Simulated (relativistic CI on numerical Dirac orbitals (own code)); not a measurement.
## Energy levels of Lr60+

Calculated at this level of theory: Dirac-Coulomb-Breit CI, orbitals from a KLI potential per configuration, model QED (radiative potential, 1s self-energy scaled to tabulated hydrogen-like ionisation energies), unscaled Slater integrals (own radial code, finite nucleus).

CI space (outside the closed core [Ar] 3d10): 4s²4p⁶4d⁷, 4s²4p⁶4d⁶4f, 4s²4p⁵4d⁸, 4s²4p⁵4d⁷4f, 4s4p⁶4d⁸, 4s4p⁶4d⁷4f, 4s²4p⁶4d⁶5s, 4s²4p⁶4d⁵4f5s, 4s²4p⁶4d⁶5p, 4s²4p⁵4d⁷5s, 4s²4p⁶4d⁶5f, 4s²4p⁶4d⁵5s5p, 4p⁶4d⁸4f, 4s²4p⁶4d⁶6s, 4s4p⁶4d⁷5s, 4p⁶4d⁹, 4p⁵4d¹⁰, 4p⁵4d⁹4f, 4s²4p⁶4d⁵5s², 4s²4p⁶4d⁴4f5s², 4s²4p⁵4d⁵4f5s², 4s4p⁶4d⁵4f5s², 4p⁶4d⁸5s, 4p⁵4d⁹5s, 4p⁵4d⁸4f5s, 4p⁶4d⁷5s², 4p⁶4d⁶4f5s², 4p⁵4d⁸5s², 4p⁵4d⁷4f5s². Double excitations out of closed p, d and f shells are left out; levels of such configurations are missing from the list, as are those of other unlisted configurations, and high levels can miss mixing partners.

The lowest level is 4s²4p⁶4d⁷ ⁴F9/2, with 52 % of that term; Hund's rules for 4s²4p⁶4d⁷ give ⁴F with J = 9/2, in agreement.

| No. | Configuration | Term | J | E (eV) | % | Landé g | Lifetime (s) | jj configuration (%) |
| --- | --- | --- | --- | --- | --- | --- | --- | --- |
| 1 | 4s²4p⁶4d⁷ | ⁴F | 9/2 | 0.000 | 52 | 1.204 |  | 4d5/2^3 (99) |
| 2 | 4s²4p⁶4d⁷ | ²P | 3/2 | 8.544 | 49 | 1.201 |  | 4d5/2^3 (99) |
| 3 | 4s²4p⁶4d⁷ | ²D | 5/2 | 14.439 | 52 | 1.204 | 1.35e-01 | 4d5/2^3 (99) |
| 4 | 4s²4p⁶4d⁷ | ⁴F | 7/2 | 98.341 | 81 | 1.167 | 7.91e-08 | 4d3/2^3 4d5/2^4 (99) |
| 5 | 4s²4p⁶4d⁷ | ⁴F | 9/2 | 102.500 | 40 | 1.115 | 1.45e-07 | 4d3/2^3 4d5/2^4 (99) |
| 6 | 4s²4p⁶4d⁷ | ⁴P | 3/2 | 105.112 | 38 | 1.050 | 8.47e-08 | 4d3/2^3 4d5/2^4 (99) |
| 7 | 4s²4p⁶4d⁷ | ⁴P | 5/2 | 106.471 | 56 | 1.370 | 1.46e-07 | 4d3/2^3 4d5/2^4 (99) |
| 8 | 4s²4p⁶4d⁷ | ²P | 1/2 | 107.275 | 51 | 1.629 | 1.20e-07 | 4d3/2^3 4d5/2^4 (99) |
| 9 | 4s²4p⁶4d⁷ | ²H | 11/2 | 108.023 | 99 | 1.081 | 1.68e-06 | 4d3/2^3 4d5/2^4 (99) |
| 10 | 4s²4p⁶4d⁷ | ²F | 7/2 | 113.193 | 62 | 1.046 | 6.84e-07 | 4d3/2^3 4d5/2^4 (99) |
| 11 | 4s²4p⁶4d⁷ | ²F | 5/2 | 115.217 | 55 | 1.022 | 3.35e-07 | 4d3/2^3 4d5/2^4 (99) |
| 12 | 4s²4p⁶4d⁷ | ²D | 3/2 | 128.551 | 88 | 0.813 | 2.51e-07 | 4d3/2^3 4d5/2^4 (99) |
| 13 | 4s²4p⁶4d⁷ | ⁴F | 5/2 | 201.430 | 69 | 1.078 | 4.51e-08 | 4d3/2^2 4d5/2^5 (99) |
| 14 | 4s²4p⁶4d⁷ | ⁴P | 3/2 | 204.195 | 37 | 1.135 | 5.31e-08 | 4d3/2^2 4d5/2^5 (99) |
| 15 | 4s²4p⁶4d⁷ | ²H | 9/2 | 207.342 | 55 | 1.004 | 8.52e-08 | 4d3/2^2 4d5/2^5 (99) |
| 16 | 4s²4p⁶4d⁷ | ⁴P | 1/2 | 208.114 | 51 | 1.689 | 7.03e-08 | 4d3/2^2 4d5/2^5 (100) |
| 17 | 4s²4p⁶4d⁷ | ²G | 7/2 | 208.897 | 47 | 1.026 | 8.47e-08 | 4d3/2^2 4d5/2^5 (99) |
| 18 | 4s²4p⁶4d⁷ | ²D | 5/2 | 225.560 | 64 | 1.164 | 7.24e-08 | 4d3/2^2 4d5/2^5 (99) |
| 19 | 4s²4p⁶4d⁷ | ²D | 3/2 | 309.488 | 49 | 0.815 | 3.49e-08 | 4d3/2 4d5/2^6 (99) |
| 20 | 4s²4p⁶4d⁶4f | ⁴G° | 9/2 | 331.167 | 22 | 1.079 | 1.12e-10 | 4d5/2^2 4f5/2 (99) |
| 21 | 4s²4p⁶4d⁶4f | ⁴F° | 7/2 | 335.556 | 20 | 1.141 | 7.23e-11 | 4d5/2^2 4f5/2 (98) |
| 22 | 4s²4p⁶4d⁶4f | ⁴H° | 11/2 | 335.694 | 21 | 1.110 | 2.00e-09 | 4d5/2^2 4f5/2 (96) |
| 23 | 4s²4p⁶4d⁶4f | ⁴D° | 5/2 | 338.036 | 20 | 1.208 | 1.40e-10 | 4d5/2^2 4f5/2 (98) |
| 24 | 4s²4p⁶4d⁶4f | ⁴D° | 3/2 | 338.846 | 26 | 1.080 | 7.06e-10 | 4d5/2^2 4f5/2 (98) |
| 25 | 4s²4p⁶4d⁶4f | ⁴D° | 1/2 | 339.030 | 55 | 0.363 | 1.28e-10 | 4d5/2^2 4f5/2 (98) |
| 26 | 4s²4p⁶4d⁶4f | ²F° | 5/2 | 341.621 | 24 | 1.021 | 1.90e-10 | 4d5/2^2 4f5/2 (99) |
| 27 | 4s²4p⁶4d⁶4f | ²I° | 13/2 | 341.749 | 24 | 1.079 | 6.07e-06 | 4d5/2^2 4f5/2 (97) |
| 28 | 4s²4p⁶4d⁶4f | ⁴P° | 3/2 | 343.342 | 17 | 1.336 | 7.10e-11 | 4d5/2^2 4f5/2 (97) |
| 29 | 4s²4p⁶4d⁶4f | ²H° | 9/2 | 344.999 | 23 | 1.043 | 1.10e-08 | 4d5/2^2 4f5/2 (98) |
| 30 | 4s²4p⁶4d⁶4f | ²G° | 7/2 | 347.587 | 21 | 1.048 | 1.41e-09 | 4d5/2^2 4f5/2 (95) |
| 31 | 4s²4p⁶4d⁶4f | ²F° | 5/2 | 359.596 | 33 | 0.903 | 3.10e-10 | 4d5/2^2 4f5/2 (93) |
| 32 | 4s²4p⁶4d⁶4f | ⁴H° | 13/2 | 367.095 | 39 | 1.168 | 1.47e-06 | 4d5/2^2 4f7/2 (97) |
| 33 | 4s²4p⁶4d⁶4f | ²F° | 7/2 | 367.922 | 28 | 1.182 | 4.15e-11 | 4d5/2^2 4f7/2 (95) |
| 34 | 4s²4p⁶4d⁶4f | ⁴I° | 15/2 | 370.298 | 43 | 1.176 | 6.37e-06 | 4d5/2^2 4f7/2 (99) |
| 35 | 4s²4p⁶4d⁶4f | ⁴F° | 9/2 | 370.473 | 24 | 1.185 | 1.09e-11 | 4d5/2^2 4f7/2 (79) |
| 36 | 4s²4p⁶4d⁶4f | ²P° | 1/2 | 373.315 | 28 | 1.250 | 2.96e-11 | 4d5/2^2 4f7/2 (78) |
| 37 | 4s²4p⁶4d⁶4f | ⁴G° | 11/2 | 373.889 | 37 | 1.184 | 2.15e-10 | 4d5/2^2 4f7/2 (90) |
| 38 | 4s²4p⁶4d⁶4f | ²D° | 3/2 | 374.610 | 30 | 1.117 | 4.53e-11 | 4d5/2^2 4f7/2 (92) |
| 39 | 4s²4p⁶4d⁶4f | ⁴F° | 9/2 | 377.727 | 31 | 1.175 | 4.02e-11 | 4d5/2^2 4f7/2 (98) |
| 40 | 4s²4p⁵4d⁸ | ²D° | 5/2 | 380.572 | 18 | 1.152 | 1.08e-11 | 4d5/2^2 4f7/2 (63) |
| 41 | 4s²4p⁶4d⁶4f | ⁴G° | 11/2 | 384.361 | 19 | 1.159 | 1.94e-12 | 4d5/2^2 4f7/2 (69) |
| 42 | 4s²4p⁵4d⁸ | ²F° | 7/2 | 389.735 | 23 | 1.172 | 6.02e-12 | 4d5/2^2 4f7/2 (50) |
| 43 | 4s²4p⁶4d⁶4f | ²F° | 5/2 | 391.510 | 18 | 1.164 | 3.95e-12 | 4d5/2^2 4f7/2 (77) |
| 44 | 4s²4p⁶4d⁶4f | ²D° | 3/2 | 391.661 | 24 | 1.190 | 1.81e-12 | 4d5/2^2 4f7/2 (87) |
| 45 | 4s²4p⁵4d⁸ | ⁴G° | 11/2 | 393.390 | 61 | 1.205 | 2.75e-12 | 4p3/2^3 4d5/2^4 (70) |

Energies count from the lowest computed level; ° marks odd parity; lifetimes are radiative, by E1, M1, E2, M2, E3 decay to levels of this space only; some are left blank where a channel outside the calculation adds to the decay or the decay crosses a small, uncertain gap. Filled j subshells are mostly left out of the jj labels.

The mean weight of the leading LS term, summed over parents, in these 45 levels is 41 %, and that of the leading jj configuration (from the same eigenvectors) 93 %, so jj coupling describes them better and the LS labels are nominal.

At this charge energies of transitions that change n are usually good to better than 1 %, and those within a shell (Δn = 0) to a few per cent.

LS names give the leading component of a level, which can be under half, so a name can repeat, a term be missing and a line seem to break the LS rules.

The calculation behind this took 8.7 s of wall time on one thread of Intel Xeon 6975P-C (Granite Rapids). The host was shared with other jobs.
